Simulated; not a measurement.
Problem. Species: Po17+. Configuration: [Kr] 4d10 4f14 5s2 5p5. Calculated with a radial shooting solver on a logarithmic mesh with Libxc functionals: scalar-relativistic Kohn-Sham, LB94 model potential, spin-polarised, spherical densities, finite nucleus; open shells are filled with parallel spins first (spin-orbit coupling, left out, can overturn this in heavy ions); Fermi nuclear charge, rms radius 5.5628 fm. Some entries of the table are withheld. Estimate them.

orbital  occ.  eigenvalue (hartree)  r(max) (bohr)
1s up       1             -3450.319       0.009473
1s down     1             -3450.318       0.009473
2s up       1             -634.9125        0.05520
2s down     1             -634.9076        0.05520
2p up       3             -544.0805        0.04617
2p down     3             -544.0734        0.04617
3s up       1             -164.6775         0.1557
3s down     1             -164.6719         0.1557
3p up       3             -138.7978         0.1563
3p down     3             -138.7923         0.1563
3d up       5             -113.1472         0.1273
3d down     5             -113.1427         0.1273
4s up       1             -48.53264         0.3491
4s down     1             -48.52607         0.3491
4p up       3             -40.05836         0.3691
4p down     3             -40.05445         0.3692
4d up       5             -30.46485         0.3740
4d down     5             -30.46371         0.3741
4f up       7                   (1)         0.3315
4f down     7                   (2)         0.3316
5s up       1             -19.04785         0.7315
5s down     1             -19.04225         0.7307
5p up       3             -16.31448            (3)
5p down     2             -16.29915            (4)

Solution. 
(1) 4f up eigenvalue (hartree): -19.91720
(2) 4f down eigenvalue (hartree): -19.91688
(3) 5p up r(max) (bohr): 0.8008
(4) 5p down r(max) (bohr): 0.7997

The run behind this took 0.21 s of wall time on one thread (processor not recorded).
